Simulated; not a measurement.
Kinetic energies: the exact non-interacting value of the Kohn-Sham orbitals and orbital-free approximations, as 100 (|E| - |E exact|)/|E exact|, negative where the magnitude is too small. Species: Cn [Rn] 5f14 6d10 7s2; Yb+ [Xe] 4f14 6s1; Zn2+ [Ar] 3d10. All-electron calculation, non-relativistic Kohn-Sham, r2SCAN, spin-polarised, spherical densities, point nucleus; meta-GGA in the generalised Kohn-Sham scheme. Program: a radial shooting solver on a logarithmic mesh with Libxc functionals. Every spin shell is full or empty, so the densities are truly spherical. Functionals are evaluated on that one density, not self-consistently.

functional,Cn,Yb+,Zn2+
exact (hartree),40936.9,13391.8,1777.21
Thomas-Fermi,-4.13,-4.88,-6.33
von Weizsacker,-68.39,-62.90,-50.59
TF + vW/9,-0.62,-0.76,-0.84
TF + vW/5,+2.19,+2.54,+3.55
LC94,+0.05,-0.04,-0.09
Perdew 92,-0.61,-0.75,-0.83
Thakkar,-0.86,-0.80,-0.53
PG1,+10.91,+13.04,+18.56
DePristo-Kress,-0.19,-0.25,-0.17
Ernzerhof,-0.44,-0.53,-0.45

Cost: 3 timed runs behind this took 0.15 to 0.31 s of wall time each, on one thread (processor not recorded).
